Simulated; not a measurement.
## Molecular dynamics of Mg16HO2

The input (input.yaml):

```yaml
accuracy: low
crystal:
  lattice:
    - [6.42, 0.0, 0.0]
    - [3.21, 5.559883, 0.0]
    - [0.0, 0.0, 21.81956]
  atoms:
    - { symbol: Mg, position: [-0.1666667, 0.3333333, 0.0458304] }
    - { symbol: Mg, position: [0.3333333, 0.3333333, 0.0458304] }
    - { symbol: Mg, position: [-0.1666667, 0.8333333, 0.0458304] }
    - { symbol: Mg, position: [0.3333333, 0.8333333, 0.0458304] }
    - { symbol: Mg, position: [0.0, 0.0, 0.1652884] }
    - { symbol: Mg, position: [0.5, 0.0, 0.1652884] }
    - { symbol: Mg, position: [0.0, 0.5, 0.1652884] }
    - { symbol: Mg, position: [0.5, 0.5, 0.1652884] }
    - { symbol: Mg, position: [-0.1666667, 0.3333333, 0.2847463] }
    - { symbol: Mg, position: [0.3333333, 0.3333333, 0.2847463] }
    - { symbol: Mg, position: [-0.1666667, 0.8333333, 0.2847463] }
    - { symbol: Mg, position: [0.3333333, 0.8333333, 0.2847463] }
    - { symbol: Mg, position: [0.0, 0.0, 0.4042043] }
    - { symbol: Mg, position: [0.5, 0.0, 0.4042043] }
    - { symbol: Mg, position: [0.0, 0.5, 0.4042043] }
    - { symbol: Mg, position: [0.5, 0.5, 0.4042043] }
    - { symbol: O, position: [0.7481686, 0.7368344, 0.5654981] }
    - { symbol: O, position: [0.8878085, 0.5688426, 0.6113285] }
    - { symbol: H, position: [0.9995204, 0.4344492, 0.5884133] }
basis:
  ecutwfc: 420.0
kpoints:
  mp_grid: { grid: [2, 2, 1] }
hamiltonian:
  xc: pbe
scf:
  occupations: { method: fermi_dirac, width: 0.15 }
  lower_state_search: "off"
  max_iter: 66
md:
  timestep: 3.0
  n_steps: 200
  ensemble: nve
  initial_velocities: zero
  seed: 187949
  initial_site_velocities:
    - { site: 16, velocity: [0.019035, 0.0, -0.022686] }
    - { site: 17, velocity: [0.019035, 0.0, -0.022686] }
    - { site: 18, velocity: [0.019035, 0.0, -0.022686] }
  constraints: [{ sites: [0, 1, 2, 3] }]
```

Launched with:

```bash
$ dft run input.yaml --threads 2 --pin off --max-ram 5120MiB --backend cpu --events-out ev --progress --plain --runs-dir out
```

It starts from an unrelaxed structure (largest force component 2.07 eV/Å).

Output, in part (step lines):

```
md step     0: t =     0.00 fs  T =   773.6 K  F+E_penalty+E_count = -31925.51462506 eV  E_kin = 1.500010 eV  conserved = -31924.01461499 eV  (15 SCF iters)
md step     1: t =     3.00 fs  T =   788.4 K  F+E_penalty+E_count = -31925.53125240 eV  E_kin = 1.528575 eV  conserved = -31924.00267742 eV  (10 SCF iters)
md step     2: t =     6.00 fs  T =   806.6 K  F+E_penalty+E_count = -31925.58993540 eV  E_kin = 1.563861 eV  conserved = -31924.02607447 eV  (10 SCF iters)
md step     3: t =     9.00 fs  T =   823.7 K  F+E_penalty+E_count = -31925.63188877 eV  E_kin = 1.597082 eV  conserved = -31924.03480705 eV  (10 SCF iters)
md step     4: t =    12.00 fs  T =   840.5 K  F+E_penalty+E_count = -31925.67310278 eV  E_kin = 1.629585 eV  conserved = -31924.04351792 eV  (10 SCF iters)
md step     5: t =    15.00 fs  T =   859.8 K  F+E_penalty+E_count = -31925.71074104 eV  E_kin = 1.666999 eV  conserved = -31924.04374158 eV  (10 SCF iters)
md step     6: t =    18.00 fs  T =   886.4 K  F+E_penalty+E_count = -31925.75498640 eV  E_kin = 1.718676 eV  conserved = -31924.03631020 eV  (7 SCF iters)
md step     7: t =    21.00 fs  T =   921.6 K  F+E_penalty+E_count = -31925.81532203 eV  E_kin = 1.786821 eV  conserved = -31924.02850070 eV  (10 SCF iters)
[... lines left out ...]
md step   174: t =   522.00 fs  T = 42577092.5 K  F+E_penalty+E_count = -31890.61730553 eV  E_kin = 82552.724062 eV  conserved = 50662.10675659 eV  (13 SCF iters)
md step   175: t =   525.00 fs  T = 42592476.9 K  F+E_penalty+E_count = -31889.38735571 eV  E_kin = 82582.552765 eV  conserved = 50693.16540933 eV  (10 SCF iters)
md step   176: t =   528.00 fs  T = 42915106.4 K  F+E_penalty+E_count = -31881.64226098 eV  E_kin = 83208.099055 eV  conserved = 51326.45679371 eV  (10 SCF iters)
md step   177: t =   531.00 fs  T = 44001410.4 K  F+E_penalty+E_count = -31887.19902486 eV  E_kin = 85314.333923 eV  conserved = 53427.13489765 eV  (10 SCF iters)
```

The steps, from the saved trajectory:

```tsv
time (fs)	T (K)	potential energy less start (eV)	conserved less start (meV/atom)
0	774	0.000	0.00
15	860	-0.196	-1.53
30	1058	-0.541	0.54
45	1528	-1.466	-0.24
60	1485	-1.372	0.35
75	2012	-2.441	-2.12
90	1556	-1.563	-2.48
105	1095	-0.650	-1.39
120	1420	-1.280	-1.37
135	1471	-1.356	-0.24
150	2537	-3.448	-1.50
165	2109	-2.374	11.33
180	15457	0.511	1525.31
195	10823	-0.982	973.84
210	26693	1.258	2711.17
225	28098	-1.574	2705.54
240	108432	3.281	11158.92
255	104307	-0.473	10540.42
270	171118	3.864	17586.58
285	118885	1.331	12123.01
300	166998	2.297	17083.71
315	169872	2.098	17366.45
330	136030	2.660	13942.57
345	198271	5.935	20466.44
360	620141	-0.669	63169.63
375	659852	5.181	67529.89
390	677584	5.100	69335.17
405	661372	9.902	67933.48
420	24541050	4.771	2504521.69
435	23314147	35.139	2380917.78
450	21382514	8.388	2182391.80
465	43097432	16.828	4398786.22
480	42961535	11.778	4384652.54
495	42963178	12.904	4384879.40
510	42822952	69.153	4373530.20
525	42592477	36.127	4348272.63
```

The calculation hadn't finished when its time ran out. The conserved energy changed by up to 4.5e+06 meV per atom, so the integration failed: the time step of 3 fs is too long for the fastest motions that this run met, and the later frames carry no physical meaning.

Mean squared displacements from the first frame to the last: Mg 1284.32 Å², O 68.19 Å², H 19649796.75 Å².

Last frame:

```xyz
19
Lattice="6.4200 0.0000 0.0000 3.2100 5.5599 0.0000 0.0000 0.0000 21.8196" Properties=species:S:1:pos:R:3
Mg 0.000 1.853 1.000
Mg 3.210 1.853 1.000
Mg 1.605 4.633 1.000
Mg 4.815 4.633 1.000
Mg 2.442 3.285 7.178
Mg 4.213 0.000 1.883
Mg 3.224 0.567 3.424
Mg 2.757 8.781 3.373
Mg -2.187 -0.841 8.247
Mg 1.844 1.882 11.991
Mg 4.935 4.561 13.505
Mg 4.408 6.062 7.635
Mg -1.737 -0.306 12.854
Mg 1.097 6.893 5.273
Mg 16.935 -51.066 -121.881
Mg 0.716 2.389 14.289
O 14.502 3.862 11.915
O 8.352 -0.457 5.058
H 512.629 2178.976 3841.355
```

Run time: 67 min on 2 threads of Intel(R) Xeon(R) Platinum 8259CL CPU @ 2.50GHz (Skylake/Cascade Lake), on a shared host, peak memory 1.5 GiB.
